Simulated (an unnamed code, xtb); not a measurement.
**Relative energy of two isomers of FH4OSi2−**

We compare a, `F[SiH-]O[SiH3]`, a singlet, with b, `[O-][Si@H](F)[SiH3]`, a singlet. Both are isolated ions in the gas phase, relaxed with B3LYP-D3(BJ)/def2-SVPD; the shapes shown needn't be the lowest conformers.

a (Å):

```
atom    x (Å)   y (Å)    z (Å)
   F   0.3403  3.2020  -0.0892
   O  -0.9386  2.3260   2.0482
  Si  -0.1163  3.8093   1.4830
  Si  -1.9593  1.2982   1.2768
   H  -1.4199  4.5069   0.9522
   H  -2.7639  0.5290   2.2904
   H  -1.2599  0.2603   0.4487
   H  -2.9423  1.9877   0.3778
```

b (Å):

```tsv
atom	x (Å)	y (Å)	z (Å)
F	0.4819	4.1888	0.5674
O	-1.0933	2.6945	-1.1845
Si	-0.8904	3.2341	0.2810
Si	-0.5559	1.5101	1.9010
H	-1.9544	4.1518	0.8525
H	0.6278	0.6288	1.6097
H	-0.3418	1.9773	3.3207
H	-1.7237	0.5646	2.0021
```

Energies in hartree; the thermal terms are from B3LYP-D3(BJ)/def2-SVPD harmonic frequencies (ideal gas, rigid rotor, one conformer each, 200 K, 1 atm) and include the zero-point energy:

```
                               a           b
E, CCSD(T)/def2-SVPD  −754.977506  −754.974699
    E, MP2/def2-SVPD  −754.919637  −754.920680
  E, MP2/def2-TZVPPD  −755.481118  −755.483800
   zero-point energy     0.038479     0.038181
        H(200 K) − E     0.042684     0.042290
        G(200 K) − E     0.019472     0.019569
```

**Question.** Correct the CCSD(T) difference for the basis set by the MP2 change, then work out ΔE, ΔE₀, ΔH and ΔG for a → b in kcal/mol (1 Eh = 627.51 kcal/mol) and the equilibrium ratio [b]/[a].

**Answer.** 1. Differences b − a: CCSD(T) +0.002807, MP2 in the small set −0.001043, MP2 in the large set −0.002682 Eh.
2. ΔE = +0.002807 + (−0.002682 − (−0.001043)) = +0.001168 Eh = +0.73 kcal/mol.
3. ΔE₀ = ΔE + ΔZPE = +0.001168 + (−0.000298) Eh = +0.55 kcal/mol.
4. ΔH = ΔE + (−0.000394) Eh = +0.49 kcal/mol.
5. ΔG = ΔE + (+0.000097) Eh = +0.79 kcal/mol, so ΔS = (ΔH − ΔG)/T = −6.4 J/(mol K).
6. kT = 0.6334 mEh, so K = [b]/[a] = exp(−ΔG/kT) = exp(−2.00) ≈ 0.14.

The two are too close for this level to say which is favoured. An error of 1 kcal/mol in ΔG would change K by a factor of 12. Mirror images and further conformers aren't counted.

As drawn, b has 1 Si–Si in place of 1 O–Si.

Other levels gave ΔE = −11.8 (GFN2-xTB); +28.0 (HF/STO-3G, GFN2-xTB geometries); −4.1 (r2SCAN-D4/def2-SVPD, GFN2-xTB geometries); +0.6 (B3LYP-D3(BJ)/def2-SVPD); +6.4 (HF/def2-SVPD); −0.7 (MP2/def2-SVPD); +1.8 (CCSD(T)/def2-SVPD) kcal/mol. The correlated steps freeze 12 core orbitals. Programs: unnamed code, xtb 6.7.1.

Wall times with 8 atoms in the input: unnamed code (12 runs), 0.08 to 50 s each. They ran on 2 threads of Intel Xeon 6975P-C (Granite Rapids). The times give a sense of scale. The hosts were shared with other jobs. The unnamed code was a development build.
